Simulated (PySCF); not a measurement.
Here is a computed PBE0-D3(BJ)/def2-SVP geometry (Å):
```
atom  x, y, z in Å
F1     0.194   -1.176   -2.018
C2     0.973   -0.357   -1.235
C3     0.288   -0.076    0.052
C4     0.067    1.220    0.764
C5    -1.106    0.407    0.328
C6    -0.654   -0.908    0.818
F7    -0.476   -1.129    2.154
H8     1.943   -0.859   -1.073
H9     1.157    0.586   -1.777
H10    0.312    1.290    1.829
H11    0.271    2.130    0.187
H12   -1.907    0.659   -0.366
H13   -1.051   -1.802    0.324
```

Charge 0, singlet.

Task: Which heavy atoms are bonded, and with what formal order?

Result: F1–C2 1.38 Å (single); C2–C3 1.49 Å (single); C3–C4 1.49 Å (single); C4–C5 1.49 Å (single); C5–C6 1.47 Å (single); C6–F7 1.37 Å (single); C3–C5 1.50 Å (single); C3–C6 1.47 Å (single). Bonds to hydrogen (Å): C2–H8 1.10; C2–H9 1.10; C4–H10 1.10; C4–H11 1.10; C5–H12 1.09; C6–H13 1.10.

Task: Which species is it?

Result: `FC[C@@]12C[C@@H]1[C@@H]2F`, C5H6F2. Among its features: C–F bond and cyclopropane ring.

Task: Name the point group.

Result: C1 (no symmetry element, even within 0.4 Å).

Task: Which rings does it hold (smallest set)?

Result: C3–C4–C5 (3 members); C3–C5–C6 (3 members).

Task: Describe the place of each heavy atom.

Result: F1: alkyl fluorine; C2: sp3 C–F carbon; C3: sp3 carbon at a ring junction; C4: three-membered-ring carbon; C5: sp3 carbon at a ring junction; C6: sp3 C–F carbon; F7: alkyl fluorine.

Task: What is the arrangement about C6?

Result: It has 4 neighbours (C5, F7, C3, H13) and has angles from 61.2° to 121.1°.

Task: What is the arrangement about C5?

Result: It has 4 neighbours (C4, C6, C3, H12) and has angles from 59.3° to 130.0°.

Timing: the PBE0-D3(BJ)/def2-SVP geometry optimisation behind this (13 atoms in its input) took 55 s on one thread of Arm Neoverse V1, with a peak memory of 0.56 GiB. The host was shared with other jobs.
